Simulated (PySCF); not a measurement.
Give a PBE0-D3(BJ)/def2-SVP geometry of InChI=1S/C4H3NO2S/c6-5(7)4-2-1-3-8-4/h1-3H.

```xyz
11
C4H3NO2S angstrom
O      2.430    1.473   -0.798
N      2.009    0.349   -0.613
O      2.637   -0.678   -0.747
C      0.638    0.234   -0.203
C     -0.035   -0.928    0.078
C     -1.375   -0.659    0.449
C     -1.662    0.686    0.432
S     -0.323    1.649   -0.025
H      0.436   -1.908    0.013
H     -2.103   -1.425    0.719
H     -2.612    1.165    0.670
```

Any rigid rotation of these coordinates is as good. Atoms count from 1 in this order. The 5-membered ring C4–C5–C6–C7–S8 has internal angles of 90.1° to 113.7° (sum 540°, against 540° for a flat polygon); it is planar, 0.00 Å rms from its mean plane, widest ring torsion 0°. The 8 heavy atoms lie in one plane (0.009 Å rms). N2 (nitro nitrogen) is planar (angles 126.0°, 117.3° and 116.7°, sum 360.0°, 0.00 Å off the plane of its three neighbours). The C–C distances run from 1.372 Å (C4–C5, aromatic) to 1.416 Å (C5–C6, aromatic), a spread of 0.044 Å.

Bonds between heavy atoms (Å): O1=N2 1.215, N2–O3 1.211, N2–C4 1.436, C4–C5 1.372, C5–C6 1.416, C6–C7 1.376, C7–S8 1.712, C4–S8 1.720.

Method used: PBE0-D3(BJ)/def2-SVP geometry optimisation, gas phase (PySCF 2.14.0).

Point group: Cs (tolerance 0.08 Å). Not checked by PBE0-D3(BJ)/def2-SVP frequencies.

Hardware: one thread, Intel Xeon Platinum 8259CL at 2.50 GHz (x86_64), no GPU (shared host). Cost: 2.0 min wall, 0.51 GiB resident at most. This is the geometry optimisation.
